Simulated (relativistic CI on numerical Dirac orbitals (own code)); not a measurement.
## Md⁵⁸⁺: q coefficients and field-shift factors

Method of calculation: Dirac-Coulomb-Breit CI, separate exchange-only KLI orbitals for each configuration, derivatives by finite differences, unscaled Slater integrals, QED left out (own radial code, finite nucleus).

CI space (outside the closed core [Ar] 3d10): 4s2 4p6 4d7, 4s2 4p6 4d6 4f, 4s2 4p5 4d8, 4s2 4p4 4d9, 4s 4p6 4d8, 4p6 4d9, 4s2 4p6 4d6 5s, 4s 4p5 4d9. Levels of other configurations are missing.

With x = (α/α₀)² − 1 an excitation energy changes as ω = ω₀ + qx; K = 2q/ω₀ is the relative enhancement. Terms are leading LS components, so labels can repeat. The field-shift factor is F = δν/δ⟨r²⟩ for the transition from the lowest level.

Lowest level 4s2 4p6 4d7 4F_9/2.

| Level | ω₀ (cm⁻¹) | q (cm⁻¹) | K | F (GHz/fm²) |
| --- | --- | --- | --- | --- |
| 4s2 4p6 4d7 2P_3/2 | 58777 | 4666 | 0.159 | -3.74 |
| 4s2 4p6 4d7 2D_5/2 | 98973 | 9196 | 0.186 | 1.47 |
| 4s2 4p6 4d7 4F_7/2 | 712125 | 763400 | 2.14 | 102 |
| 4s2 4p6 4d7 4F_9/2 | 747110 | 758100 | 2.03 | 102 |
| 4s2 4p6 4d7 4P_3/2 | 759074 | 765900 | 2.02 | 102 |
| 4s2 4p6 4d7 4P_5/2 | 772653 | 768500 | 1.99 | 102 |
| 4s2 4p6 4d7 2P_1/2 | 775733 | 765500 | 1.97 | 97.2 |
| 4s2 4p6 4d7 2H_11/2 | 793202 | 757000 | 1.91 | 105 |
| 4s2 4p6 4d7 2F_7/2 | 826247 | 765100 | 1.85 | 103 |
| 4s2 4p6 4d7 2F_5/2 | 840155 | 760500 | 1.81 | 103 |
| 4s2 4p6 4d7 2D_3/2 | 931949 | 767200 | 1.65 | 106 |
| 4s2 4p6 4d7 4F_5/2 | 1459166 | 1.525e+06 | 2.09 | 202 |
| 4s2 4p6 4d7 4P_3/2 | 1479859 | 1.529e+06 | 2.07 | 201 |
| 4s2 4p6 4d7 4P_1/2 | 1508609 | 1.529e+06 | 2.03 | 198 |
| 4s2 4p6 4d7 2H_9/2 | 1510521 | 1.521e+06 | 2.01 | 206 |
| 4s2 4p6 4d7 2G_7/2 | 1519606 | 1.52e+06 | 2 | 203 |
| 4s2 4p6 4d7 2D_5/2 | 1640837 | 1.528e+06 | 1.86 | 205 |
| 4s2 4p6 4d7 2D_3/2 | 2241594 | 2.291e+06 | 2.04 | 301 |
| 4s2 4p6 4d6 4f 4G°_9/2 | 2560419 | 29240 | 0.0228 | 193 |
| 4s2 4p6 4d6 4f 4F°_7/2 | 2594458 | 42070 | 0.0324 | 195 |
| 4s2 4p6 4d6 4f 4H°_11/2 | 2595221 | 33680 | 0.026 | 195 |
| 4s2 4p6 4d6 4f 4D°_5/2 | 2614631 | 36210 | 0.0277 | 195 |
| 4s2 4p6 4d6 4f 4D°_3/2 | 2621738 | 32170 | 0.0245 | 195 |

At this charge energies of transitions that change n are usually good to better than 1 %, and those within a shell (Δn = 0) to a few per cent.
